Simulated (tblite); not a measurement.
Parent: `[CH2:1]=[CH:2][CH2:3][SiH2:4][SiH2:5][SiH2:6][Cl:7]` with C1–C2–C3–Si4 103°, C2–C3–Si4–Si5 -174°, C3–Si4–Si5–Si6 62°, Si4–Si5–Si6–Cl7 -48°, C3H11ClSi3.

Structures optimised with GFN2-xTB, isolated species. One conformer each, not checked by frequencies here.

| coordinate of the parent | value |
| --- | --- |
| C1=C2 | 1.321 Å |
| C2–C3 | 1.485 Å |
| C3–Si4 | 1.915 Å |
| Si4–Si5 | 2.326 Å |
| Si5–Si6 | 2.321 Å |
| Si6–Cl7 | 2.039 Å |
| C1–C2–C3 | 124.5° |
| C2–C3–Si4 | 110.9° |
| C3–Si4–Si5 | 108.9° |
| Si4–Si5–Si6 | 116.0° |
| Si5–Si6–Cl7 | 108.7° |

Q: How does the shared frame change in `[CH2:1]=[C:2]([C:3]#[N:4])[CH2:5][SiH2:6][SiH2:7][SiH2:8][Cl:9]` with C1–C2–C5–Si6 104°, C2–C5–Si6–Si7 64°, C5–Si6–Si7–Si8 39°, Si6–Si7–Si8–Cl9 8°, C4H10ClNSi3? Atoms pair as C1 = C1, C2 = C2, C3 = C5, Si4 = Si6, Si5 = Si7, Si6 = Si8, Cl7 = Cl9 (parent first).

A: 
```tsv
parent	relative	value in the relative	change
C1=C2	C1=C2	1.334 Å	+0.013
C2–C3	C2–C5	1.488 Å	+0.003
C3–Si4	C5–Si6	1.926 Å	+0.011
Si4–Si5	Si6–Si7	2.328 Å	+0.002
Si5–Si6	Si7–Si8	2.322 Å	+0.001
Si6–Cl7	Si8–Cl9	2.042 Å	+0.003
C1–C2–C3	C1–C2–C5	125.3°	+0.8
C2–C3–Si4	C2–C5–Si6	111.2°	+0.3
C3–Si4–Si5	C5–Si6–Si7	112.0°	+3.1
Si4–Si5–Si6	Si6–Si7–Si8	118.0°	+2.0
Si5–Si6–Cl7	Si7–Si8–Cl9	108.4°	-0.3
```

Of the parent's bonds, C1–C2 changes most (+0.013 Å). Bonds of the relative outside the shared frame: C2–C3 1.414, C3≡N4 1.148 Å. Point group C1 → C1.

Q: How does the shared frame change in `[CH:1]#[C:2][C:3](=[CH2:4])[CH2:5][SiH2:6][SiH2:7][SiH2:8][Cl:9]` with C2–C3–C5–Si6 75°, C3–C5–Si6–Si7 49°, C5–Si6–Si7–Si8 -80°, Si6–Si7–Si8–Cl9 -169°, C5H11ClSi3? Atoms pair as C1 = C4, C2 = C3, C3 = C5, Si4 = Si6, Si5 = Si7, Si6 = Si8, Cl7 = Cl9 (parent first).

A: 
```
     parent     relative  value in the relative  change
      C1=C2        C4=C3                1.333 Å  +0.012
      C2–C3        C3–C5                1.492 Å  +0.007
     C3–Si4       C5–Si6                1.917 Å  +0.002
    Si4–Si5      Si6–Si7                2.319 Å  -0.007
    Si5–Si6      Si7–Si8                2.321 Å   0.000
    Si6–Cl7      Si8–Cl9                2.029 Å  -0.010
   C1–C2–C3     C4–C3–C5                 123.8°    -0.7
  C2–C3–Si4    C3–C5–Si6                 110.3°    -0.6
 C3–Si4–Si5   C5–Si6–Si7                 108.5°    -0.4
Si4–Si5–Si6  Si6–Si7–Si8                 114.1°    -1.9
Si5–Si6–Cl7  Si7–Si8–Cl9                 110.8°    +2.1
```

Of the parent's bonds, C1–C2 changes most (+0.012 Å). Bonds of the relative outside the shared frame: C1≡C2 1.200, C2–C3 1.418 Å. Point group C1 → C1.

Q: How does the shared frame change in `[CH2:1]=[C:2]([CH3:3])[CH2:4][SiH2:5][SiH2:6][SiH2:7][Cl:8]` with C1–C2–C4–Si5 -97°, C2–C4–Si5–Si6 51°, C4–Si5–Si6–Si7 61°, Si5–Si6–Si7–Cl8 173°, C4H13ClSi3? Atoms pair as C1 = C1, C2 = C2, C3 = C4, Si4 = Si5, Si5 = Si6, Si6 = Si7, Cl7 = Cl8 (parent first).

A: 
| parent | relative | value in the relative | change |
| --- | --- | --- | --- |
| C1=C2 | C1=C2 | 1.325 Å | +0.004 |
| C2–C3 | C2–C4 | 1.492 Å | +0.007 |
| C3–Si4 | C4–Si5 | 1.916 Å | +0.001 |
| Si4–Si5 | Si5–Si6 | 2.317 Å | -0.009 |
| Si5–Si6 | Si6–Si7 | 2.322 Å | +0.001 |
| Si6–Cl7 | Si7–Cl8 | 2.028 Å | -0.011 |
| C1–C2–C3 | C1–C2–C4 | 122.3° | -2.2 |
| C2–C3–Si4 | C2–C4–Si5 | 111.4° | +0.5 |
| C3–Si4–Si5 | C4–Si5–Si6 | 109.1° | +0.2 |
| Si4–Si5–Si6 | Si5–Si6–Si7 | 114.6° | -1.4 |
| Si5–Si6–Cl7 | Si6–Si7–Cl8 | 111.1° | +2.4 |

Of the parent's bonds, Si6–Cl7 changes most (-0.011 Å). Bonds of the relative outside the shared frame: C2–C3 1.497 Å. Point group C1 → C1.

Q: How does the shared frame change in `[CH2:1]=[C:2]([F:3])[CH2:4][SiH2:5][SiH2:6][SiH2:7][Cl:8]` with C1–C2–C4–Si5 -110°, C2–C4–Si5–Si6 -59°, C4–Si5–Si6–Si7 -35°, Si5–Si6–Si7–Cl8 -126°, C3H10ClFSi3? Atoms pair as C1 = C1, C2 = C2, C3 = C4, Si4 = Si5, Si5 = Si6, Si6 = Si7, Cl7 = Cl8 (parent first).

A: 
| parent | relative | value in the relative | change |
| --- | --- | --- | --- |
| C1=C2 | C1=C2 | 1.320 Å | -0.001 |
| C2–C3 | C2–C4 | 1.475 Å | -0.010 |
| C3–Si4 | C4–Si5 | 1.928 Å | +0.013 |
| Si4–Si5 | Si5–Si6 | 2.324 Å | -0.002 |
| Si5–Si6 | Si6–Si7 | 2.325 Å | +0.004 |
| Si6–Cl7 | Si7–Cl8 | 2.037 Å | -0.002 |
| C1–C2–C3 | C1–C2–C4 | 129.1° | +4.6 |
| C2–C3–Si4 | C2–C4–Si5 | 110.7° | -0.2 |
| C3–Si4–Si5 | C4–Si5–Si6 | 109.0° | +0.1 |
| Si4–Si5–Si6 | Si5–Si6–Si7 | 114.6° | -1.4 |
| Si5–Si6–Cl7 | Si6–Si7–Cl8 | 110.0° | +1.3 |

Of the parent's bonds, C3–Si4 changes most (+0.013 Å). Bonds of the relative outside the shared frame: C2–F3 1.369 Å. Point group C1 → C1.

Q: How does the shared frame change in `[CH2:1]=[C:2]([Cl:3])[CH2:4][SiH2:5][SiH2:6][SiH2:7][Cl:8]` with C1–C2–C4–Si5 -112°, C2–C4–Si5–Si6 -70°, C4–Si5–Si6–Si7 -30°, Si5–Si6–Si7–Cl8 -20°, C3H10Cl2Si3? Atoms pair as C1 = C1, C2 = C2, C3 = C4, Si4 = Si5, Si5 = Si6, Si6 = Si7, Cl7 = Cl8 (parent first).

A: 
| parent | relative | value in the relative | change |
| --- | --- | --- | --- |
| C1=C2 | C1=C2 | 1.322 Å | +0.001 |
| C2–C3 | C2–C4 | 1.477 Å | -0.008 |
| C3–Si4 | C4–Si5 | 1.924 Å | +0.009 |
| Si4–Si5 | Si5–Si6 | 2.327 Å | +0.001 |
| Si5–Si6 | Si6–Si7 | 2.323 Å | +0.002 |
| Si6–Cl7 | Si7–Cl8 | 2.040 Å | +0.001 |
| C1–C2–C3 | C1–C2–C4 | 126.9° | +2.4 |
| C2–C3–Si4 | C2–C4–Si5 | 111.8° | +0.9 |
| C3–Si4–Si5 | C4–Si5–Si6 | 110.8° | +1.9 |
| Si4–Si5–Si6 | Si5–Si6–Si7 | 118.0° | +2.0 |
| Si5–Si6–Cl7 | Si6–Si7–Cl8 | 109.6° | +0.9 |

Of the parent's bonds, C2–C3 and C3–Si4 change most and about equally (-0.008 to +0.009 Å). Bonds of the relative outside the shared frame: C2–Cl3 1.745 Å. Point group C1 → C1.

The numbers are calculated, not measured.

Timing: 6 timed runs behind this (GFN2-xTB geometry optimisation; inputs of 18 to 21 atoms) took 2.2 to 4.2 s of wall time each (median 3 s), on one thread of Arm Neoverse N1. The hosts were shared with other jobs, which can slow a run.
